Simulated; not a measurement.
Reactions of H5NSn (`[NH2][SnH3]`).

Computed with an electronic-structure code on PBE0-D4/def2-TZVP structures; ΔE is electronic, products minus reactants. CBS: MP2 limit from def2 TZ/QZ plus the TZ coupled-cluster correction, frozen cores. This one scheme is used for every species, atoms too. Functionals use def2-TZVPP. B3LYP here is the variant with VWN-RPA as its local correlation; programs differ in this. No spin–orbit coupling; open shells (•) take unrestricted orbitals. Spin–orbit coupling would lower the free atoms: strongly for Sn. Elements past krypton have def2 core potentials. For Sn outer-core shells are correlated without core-valence functions, so the limit isn't a true one: a few kJ/mol of doubt a bond, and 10 to 20 or more in all where bonds break to atoms. One conformer a species, not always the lowest.

```csv
reaction,CCSD(T)/CBS(def2) (kJ/mol)
`[NH2][SnH3]` + CH₃NH₂ → `C[NH][SnH3]` + NH₃,-1
`[NH2][SnH3]` + `FC(F)F` → `F[C](F)(F)[SnH3]` + NH₃,34
`[NH2][SnH3]` + `FCCF` → `FC[CH](F)[SnH3]` + NH₃,22
`[NH2][SnH3]` → 5 H• + N• + Sn•,1867
`[NH2][SnH3]` + `CSS` → `CS[S][SnH3]` + NH₃,?
`[NH2][SnH3]` + `CCS` → `SC[CH2][SnH3]` + NH₃,?
`[NH2][SnH3]` + CH₃OH → `C[O][SnH3]` + NH₃,-27
```

(1) Fill in the missing values. (An estimate is asked.)

Largest T1 diagnostic: 0.013, for `F[C](F)(F)[SnH3]`.

## Answers

(1) Computed: `[NH2][SnH3]` + `CSS` → `CS[S][SnH3]` + NH₃: -76.7 kJ/mol; `[NH2][SnH3]` + `CCS` → `SC[CH2][SnH3]` + NH₃: +10.9 kJ/mol.

Wall times of runs on species here (4 to 12 atoms): PBE0-D4/def2-TZVPP single point (14 runs), 0.46 to 4.4 s each; PBE0-D4/def2-TZVP vibrational analysis (12 runs), 7.5 s to 2.7 min each. They ran on 2 to 4 threads of various AMD EPYC, Arm Neoverse and Intel Xeon processors (where recorded). Some hosts were shared with other jobs. The program was a development build.
